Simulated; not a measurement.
Calculated with an electronic-structure code (gas phase, PBE0-D4/def2-TZVP geometries, no zero-point term in ΔE). CCSD(T)/CBS is the MP2 limit (def2-TZVPP, def2-QZVPP) plus CCSD(T) − MP2 in def2-TZVPP, frozen cores. DFT in def2-TZVPP. Elements past krypton have def2 core potentials. For Sb outer-core shells are correlated without core-valence functions, which leaves a few kJ/mol of doubt a bond. Close contacts that the SMILES don't draw, and that count in the energies: Cl···B 2.08 Å in `BC(C)(F)Cl`.

`C[SiH]([SiH3])[SbH2]` + `BC(C)(F)Cl` → `BC(C)(F)[SiH3]` + `C[SiH](Cl)[SbH2]`  (redistribution)

| species | r2SCANh energy (Eh) |
| --- | --- |
| `C[SiH]([SiH3])[SbH2]` | -862.79055 |
| `BC(C)(F)Cl` | -664.04423 |
| `BC(C)(F)[SiH3]` | -495.11595 |
| `C[SiH](Cl)[SbH2]` | -1031.75800 |

Problem. Work out ΔE.

Solution. ΔE = (-495.11595) + (-1031.75800) − (-862.79055) − (-664.04423) = -0.03917 Eh = -24.6 kcal/mol. CCSD(T)/CBS gives -26.8 kcal/mol.

Largest T1 diagnostic among the species: 0.013.

From BLYP to BHLYP (50 % exact exchange), in def2-TZVPP and without D4, ΔE moves by −4.3 kcal/mol. In def2-TZVPP, CCSD(T) changes the Hartree–Fock value by +5.1 kcal/mol (the triples alone add +1.5 kcal/mol) and MP2 changes it by +3.4 kcal/mol.

Wall times of runs on species here (10 to 13 atoms): PBE0-D4/def2-TZVPP single point (4 runs), 1.2 to 8 s each; CCSD(T)/def2-TZVPP single point (4 runs), 59 s to 10 min each. They ran on 4 threads of various AMD EPYC and Arm Neoverse processors. The hosts were shared with other jobs. The program was a development build.
